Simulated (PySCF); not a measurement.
Isomers of CH9ClO2Si3.

All values: B3LYP/def2-SVPD (PySCF) at GFN2-xTB geometries, gas phase, one conformer each. Core orbitals are frozen in the response; Δα² is half the sum of the squared differences of the principal polarisabilities.

Problem. Rank by polarisability anisotropy Δα, highest first.
A. `[SiH3:1][O:2][CH2:3][SiH2:4][O:5][SiH2:6][Cl:7]` with Si1–O2–C3–Si4 -174°, O2–C3–Si4–O5 50°, C3–Si4–O5–Si6 -18°, Si4–O5–Si6–Cl7 63°
B. `[CH3:1][Si@:2]([SiH3:3])([Cl:4])[O:5][SiH2:6][OH:7]` with C1–Si2–O5–Si6 154°, Si2–O5–Si6–O7 -14°, O5–Si6–O7–H -41°
C. `[SiH3:1][O:2][SiH2:3][O:4][CH2:5][SiH2:6][Cl:7]` with Si1–O2–Si3–O4 170°, O2–Si3–O4–C5 54°, Si3–O4–C5–Si6 -50°, O4–C5–Si6–Cl7 -169°
D. `[OH:1][Si@@H:2]([CH2:3][Cl:4])[O:5][SiH2:6][SiH3:7]` with H–O1–Si2–C3 49°, O1–Si2–C3–Cl4 -57°, O1–Si2–O5–Si6 16°, Si2–O5–Si6–Si7 29°
E. `[CH3:1][Si@@H:2]([O:3][SiH3:4])[O:5][SiH2:6][Cl:7]` with C1–Si2–O3–Si4 118°, C1–Si2–O5–Si6 -93°, Si2–O5–Si6–Cl7 54°
F. `[SiH3:1][O:2][SiH2:3][O:4][SiH2:5][CH2:6][Cl:7]` with Si1–O2–Si3–O4 5°, O2–Si3–O4–Si5 -4°, Si3–O4–Si5–C6 62°, O4–Si5–C6–Cl7 178°

Solution. D (4.90 Å³), C (4.37 Å³), F (3.57 Å³), A (2.07 Å³), B (1.68 Å³), E (0.72 Å³).

Problem. Rank by dipole moment, lowest first.
A. `[CH3:1][O:2][Si@H:3]([Cl:4])[O:5][SiH2:6][SiH3:7]` with C1–O2–Si3–Cl4 -54°, O2–Si3–O5–Si6 22°, Si3–O5–Si6–Si7 -27°
B. `[SiH3:1][O:2][CH2:3][SiH2:4][O:5][SiH2:6][Cl:7]` with Si1–O2–C3–Si4 -174°, O2–C3–Si4–O5 50°, C3–Si4–O5–Si6 -18°, Si4–O5–Si6–Cl7 63°
C. `[CH3:1][Si@@H:2]([O:3][SiH3:4])[O:5][SiH2:6][Cl:7]` with C1–Si2–O3–Si4 118°, C1–Si2–O5–Si6 -93°, Si2–O5–Si6–Cl7 54°
D. `[OH:1][Si@@H:2]([CH2:3][Cl:4])[O:5][SiH2:6][SiH3:7]` with H–O1–Si2–C3 49°, O1–Si2–C3–Cl4 -57°, O1–Si2–O5–Si6 16°, Si2–O5–Si6–Si7 29°
E. `[OH:1][Si@@H:2]([SiH3:3])[CH2:4][O:5][SiH2:6][Cl:7]` with H–O1–Si2–Si3 -173°, O1–Si2–C4–O5 64°, Si2–C4–O5–Si6 -86°, C4–O5–Si6–Cl7 73°
F. `[CH3:1][O:2][SiH2:3][O:4][SiH2:5][SiH2:6][Cl:7]` with C1–O2–Si3–O4 -179°, O2–Si3–O4–Si5 4°, Si3–O4–Si5–Si6 -5°, O4–Si5–Si6–Cl7 -178°

Solution. C (0.45 D), D (0.69 D), B (1.29 D), A (1.56 D), E (1.83 D), F (3.22 D).

Problem. Rank by HOMO energy, highest first.
A. `[CH3:1][O:2][Si@@H:3]([SiH3:4])[O:5][SiH2:6][Cl:7]` with C1–O2–Si3–Si4 -166°, O2–Si3–O5–Si6 -71°, Si3–O5–Si6–Cl7 -29°
B. `[OH:1][Si@@H:2]([SiH3:3])[CH2:4][O:5][SiH2:6][Cl:7]` with H–O1–Si2–Si3 -173°, O1–Si2–C4–O5 64°, Si2–C4–O5–Si6 -86°, C4–O5–Si6–Cl7 73°
C. `[CH3:1][O:2][Si@:3]([SiH3:4])([Cl:5])[O:6][SiH3:7]` with C1–O2–Si3–Si4 67°, O2–Si3–O6–Si7 60°
D. `[SiH3:1][CH2:2][O:3][SiH2:4][O:5][SiH2:6][Cl:7]` with Si1–C2–O3–Si4 178°, C2–O3–Si4–O5 178°, O3–Si4–O5–Si6 56°, Si4–O5–Si6–Cl7 77°

Solution. B (-7.52 eV), A (-7.83 eV), C (-8.01 eV), D (-8.17 eV).

All values together:

```
                    SMILES  μ (D)  HOMO (eV)  LUMO (eV)  α (Å³)  Δα (Å³)
C[Si@]([SiH3])(Cl)O[SiH2]O   1.55      -7.82      -0.43   16.48     1.68
   [SiH3]O[SiH2]OC[SiH2]Cl   1.59      -7.81      -0.40   15.90     4.37
 CO[Si@H](Cl)O[SiH2][SiH3]   1.56      -8.10      -0.58   16.36     3.04
CO[Si@@H]([SiH3])O[SiH2]Cl   1.86      -7.83      -0.44   16.31     2.96
O[Si@@H](CCl)O[SiH2][SiH3]   0.69      -7.76      -0.77   16.77     4.90
C[Si@@H](O[SiH3])O[SiH2]Cl   0.45      -8.14      -0.24   15.32     0.72
   [SiH3]O[SiH2]O[SiH2]CCl   1.66      -7.84      -0.57   15.74     3.57
   [SiH3]CO[SiH2]O[SiH2]Cl   2.04      -8.17      -0.15   16.06     3.63
O[Si@@H]([SiH3])CO[SiH2]Cl   1.83      -7.52      -0.36   16.93     5.82
   [SiH3]OC[SiH2]O[SiH2]Cl   1.29      -7.91      -0.29   15.72     2.07
   CO[SiH2]O[SiH2][SiH2]Cl   3.22      -7.80      -0.84   16.39     4.35
CO[Si@]([SiH3])(Cl)O[SiH3]   1.10      -8.01      -0.33   16.55     1.83
```

Conformers: `[CH3:1][Si@:2]([SiH3:3])([Cl:4])[O:5][SiH2:6][OH:7]` with C1–Si2–O5–Si6 154°, Si2–O5–Si6–O7 -14°, O5–Si6–O7–H -41°; `[SiH3:1][O:2][SiH2:3][O:4][CH2:5][SiH2:6][Cl:7]` with Si1–O2–Si3–O4 170°, O2–Si3–O4–C5 54°, Si3–O4–C5–Si6 -50°, O4–C5–Si6–Cl7 -169°; `[CH3:1][O:2][Si@H:3]([Cl:4])[O:5][SiH2:6][SiH3:7]` with C1–O2–Si3–Cl4 -54°, O2–Si3–O5–Si6 22°, Si3–O5–Si6–Si7 -27°; `[CH3:1][O:2][Si@@H:3]([SiH3:4])[O:5][SiH2:6][Cl:7]` with C1–O2–Si3–Si4 -166°, O2–Si3–O5–Si6 -71°, Si3–O5–Si6–Cl7 -29°; `[OH:1][Si@@H:2]([CH2:3][Cl:4])[O:5][SiH2:6][SiH3:7]` with H–O1–Si2–C3 49°, O1–Si2–C3–Cl4 -57°, O1–Si2–O5–Si6 16°, Si2–O5–Si6–Si7 29°; `[CH3:1][Si@@H:2]([O:3][SiH3:4])[O:5][SiH2:6][Cl:7]` with C1–Si2–O3–Si4 118°, C1–Si2–O5–Si6 -93°, Si2–O5–Si6–Cl7 54°; `[SiH3:1][O:2][SiH2:3][O:4][SiH2:5][CH2:6][Cl:7]` with Si1–O2–Si3–O4 5°, O2–Si3–O4–Si5 -4°, Si3–O4–Si5–C6 62°, O4–Si5–C6–Cl7 178°; `[SiH3:1][CH2:2][O:3][SiH2:4][O:5][SiH2:6][Cl:7]` with Si1–C2–O3–Si4 178°, C2–O3–Si4–O5 178°, O3–Si4–O5–Si6 56°, Si4–O5–Si6–Cl7 77°; `[OH:1][Si@@H:2]([SiH3:3])[CH2:4][O:5][SiH2:6][Cl:7]` with H–O1–Si2–Si3 -173°, O1–Si2–C4–O5 64°, Si2–C4–O5–Si6 -86°, C4–O5–Si6–Cl7 73°; `[SiH3:1][O:2][CH2:3][SiH2:4][O:5][SiH2:6][Cl:7]` with Si1–O2–C3–Si4 -174°, O2–C3–Si4–O5 50°, C3–Si4–O5–Si6 -18°, Si4–O5–Si6–Cl7 63°; `[CH3:1][O:2][SiH2:3][O:4][SiH2:5][SiH2:6][Cl:7]` with C1–O2–Si3–O4 -179°, O2–Si3–O4–Si5 4°, Si3–O4–Si5–Si6 -5°, O4–Si5–Si6–Cl7 -178°; `[CH3:1][O:2][Si@:3]([SiH3:4])([Cl:5])[O:6][SiH3:7]` with C1–O2–Si3–Si4 67°, O2–Si3–O6–Si7 60°.

Time and hardware: 12 timed runs behind this (TDDFT B3LYP/def2-SVPD; inputs of 16 atoms) took 53 s to 1.9 min of wall time each (median 83 s), on one thread of various Arm Neoverse and Intel Xeon processors. The hosts were shared with other jobs.
